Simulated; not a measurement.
All-electron atom: Bh I in [Rn] 5f13 6d6 7s2 (not the ground configuration).

Calculated with a radial shooting solver on a logarithmic mesh with Libxc functionals: scalar-relativistic Kohn-Sham, PBE, spin-unpolarised, spherical densities, finite nucleus; Fermi nuclear charge, rms radius 5.97 fm (estimated from 0.836 A^(1/3) + 0.57 fm).

Energy parts (eV):
part                       energy
total                 -1128688.77
kinetic                1439536.54
electron-nucleus      -2958776.64
Hartree                 407550.06
exchange-correlation    -16998.74

Orbitals (lengths in bohr, moments of r in powers of bohr; r(max) is where P^2 peaks; r(90%) holds 90 % of the orbital's charge):
| orbital | occ. | eigenvalue (eV) | r(90%) | r(max) |
|---|---|---|---|---|
| 1s | 2 | -169871.1 | 0.0202 | 0.005940 |
| 2s | 2 | -33824.23 | 0.0707 | 0.03748 |
| 2p | 6 | -26218.22 | 0.0725 | 0.03389 |
| 3s | 2 | -8947.968 | 0.172 | 0.1077 |
| 3p | 6 | -6903.265 | 0.187 | 0.1147 |
| 3d | 10 | -5536.410 | 0.177 | 0.09468 |
| 4s | 2 | -2488.312 | 0.356 | 0.2386 |
| 4p | 6 | -1825.125 | 0.397 | 0.2632 |
| 4d | 10 | -1304.295 | 0.419 | 0.2657 |
| 4f | 14 | -802.3531 | 0.415 | 0.2250 |
| 5s | 2 | -615.3038 | 0.698 | 0.4789 |
| 5p | 6 | -397.6954 | 0.806 | 0.5428 |
| 5d | 10 | -212.3293 | 0.934 | 0.5995 |
| 5f | 13 | -41.8014 | 1.25 | 0.6820 |
| 6s | 2 | -101.4673 | 1.47 | 0.9698 |
| 6p | 6 | -46.3472 | 1.88 | 1.176 |
| 6d | 6 | -5.2657 | 3.28 | 1.610 |
| 7s | 2 | -7.4954 | 4.16 | 2.388 |

The highest occupied level is 6d at -5.266 eV. The electron density at the nucleus is 2.567e+07 e/bohr^3 (large components only). The density falls to 0.001 e/bohr^3 at r = 4.65 bohr. Summed over all electrons, <r^2> = 84.40 bohr^2, which gives a Langevin (diamagnetic) susceptibility term of -66.8 x 10^-6 cm^3/mol.

Cost: the calculation behind this took 0.19 s on one thread (processor not recorded).
